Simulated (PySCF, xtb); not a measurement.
B(H)3(AsH3) (AsBH6), SMILES B.[AsH3] (of its parts, which are bonded in the computed structure), neutral, multiplicity 1. Atoms are numbered in the order given.

```xyz
8

B      0.0000     0.0000     1.7077
H      0.0000     1.1778     1.9719
H     -1.0200    -0.5889     1.9719
H      1.0200    -0.5889     1.9719
As     0.0000     0.0000    -0.3410
H     -1.1437     0.6603    -1.0668
H      0.0000    -1.3206    -1.0668
H      1.1437     0.6603    -1.0668
```

Geometry optimised at PBE0-D3(BJ)/def2-TZVP.

The numbers are results of C-PCM-ωB97X/def2-SVP (PySCF 2.14.0), not measurements.

The values are the electrostatic part of the solvation free energy, E(continuum) − E(gas) at the gas-phase geometry, in a cavity of scaled van der Waals radii (PySCF's table); cavitation and dispersion terms are not included. In vacuum the orbital gap is 13.69 eV. The dipole moment in vacuum is 4.17 D.

Computed values in water (ε = 78.36), N,N-dimethylformamide (ε = 37.22), cyclohexanone (ε = 15.62):
```json
[
 {"solvent": "water", "ε": "78.36", "ΔG(elec) (kcal/mol)": "-6.9", "dipole (D)": "5.61", "gap (eV)": "14.23"},
 {"solvent": "N,N-dimethylformamide", "ε": "37.22", "ΔG(elec) (kcal/mol)": "-6.8", "dipole (D)": "5.58", "gap (eV)": "14.22"},
 {"solvent": "cyclohexanone", "ε": "15.62", "ΔG(elec) (kcal/mol)": "-6.4", "dipole (D)": "5.51", "gap (eV)": "14.19"}
]
```

For comparison, GFN2-xTB/ALPB(water) (xtb, at the GFN2-xTB geometry, all terms of that model) gives -1.7 kcal/mol.
